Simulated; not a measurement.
Reactions of C2H6BI, SMILES `BCCI`.

Isolated molecules relaxed with PBE0-D4/def2-TZVP; ΔE leaves out vibrations. CCSD(T)/CBS adds triple-zeta CCSD(T) − MP2 to the extrapolated MP2 energy (def2 sets, frozen cores). This one scheme is used for every species. Functionals use def2-TZVPP. def2 core potentials past Kr. For I outer-core shells are correlated without core-valence functions, which leaves a few kJ/mol of doubt a bond. One conformer a species, not always the lowest. Close contacts that the SMILES don't draw, and that count in the energies: O···B 1.68 Å in `BCO`.

```
                                                    reaction  CCSD(T)/CBS(def2) (kJ/mol)
                             `BCCI` + `OCF` → `BOCF` + `CCI`                        -135
                                 `BCCI` + H₂O → `BCO` + `CI`                          64
                                 `BCCI` + H–F → `FCCI` + BH₃                          93
                       `BCCI` + `CC(O)F` → `BOC(C)F` + `CCI`                        -137
                                 `BCCI` + H–F → `FCI` + `BC`                           ?
        `BCCI` + `FC1C[SiH2]1` → `B[Si@@H]1C[C@H]1F` + `CCI`                          -2
                     `BCCI` + `O[SiH3]` → `BO[SiH3]` + `CCI`                        -139
`BCCI` + `[NH2][AlH][NH2]` → `[BH2][Al]([NH2])[NH2]` + `CCI`                          34
                                  `BCCI` + H₂O → `BCCO` + HI                           ?
                   `BCCI` + `FC[SiH3]` → `FC[SiH2]CI` + `BC`                           ?
```

Task: Fill in the missing values. (Best estimate.)

Result: Computed: `BCCI` + H–F → `FCI` + `BC`: +63.5 kJ/mol; `BCCI` + H₂O → `BCCO` + HI: +53.4 kJ/mol; `BCCI` + `FC[SiH3]` → `FC[SiH2]CI` + `BC`: -45.8 kJ/mol.

Largest T1 diagnostic: 0.017, for `B[Si@@H]1C[C@H]1F`.

Wall times of runs on species here (2 to 11 atoms): PBE0-D4/def2-TZVPP single point (24 runs), 0.15 to 10 s each; PBE0-D4/def2-TZVP vibrational analysis (20 runs), 0.8 s to 3.9 min each. They ran on 2 to 4 threads of various AMD EPYC, Arm Neoverse and Intel Xeon processors (where recorded). Some hosts were shared with other jobs. The program was a development build.
